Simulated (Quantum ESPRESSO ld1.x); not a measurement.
Bk IV, 94 electrons, occupied as [Rn] 5f8. All-electron calculation, scalar-relativistic Kohn-Sham, exchange-only LDA, spin-polarised, spherical densities, point nucleus; open shells are filled with parallel spins first. Program: ld1.x of Quantum ESPRESSO 7.5.

Normalised radial functions P(r) = r R(r), r in bohr:

r	5f down	6d up
0.0008295	0.0000	0.0000
0.001319	0.0000	0.0000
0.002115	0.0000	0.0001
0.003364	0.0000	0.0003
0.005393	0.0000	0.0009
0.008577	0.0001	0.0029
0.01375	0.0006	0.0093
0.02187	0.0029	0.0269
0.03506	0.0135	0.0680
0.05576	0.0533	0.1313
0.08939	0.1718	0.1538
0.1422	0.3870	0.0070
0.2279	0.5058	-0.2128
0.3625	0.1199	-0.0420
0.5812	-0.6609	0.3316
0.9243	-0.9848	0.0447
1.482	-0.6826	-0.5885
2.357	-0.2869	-0.6987
3.778	-0.0622	-0.3181
6.009	-0.0047	-0.0473
9.634	-0.0001	-0.0012

5f down: eigenvalue -28.101 eV, 1 radial node at r = 0.392 bohr, <r> = 1.18 bohr, 90 % of the charge inside 1.90 bohr. 6d up (empty): eigenvalue -22.806 eV, 3 radial nodes at r = 0.144, 0.380, 0.955 bohr, <r> = 2.36 bohr, 90 % of the charge inside 3.48 bohr.

Timing: the run behind this took 1.2 s of wall time on one thread (processor not recorded).
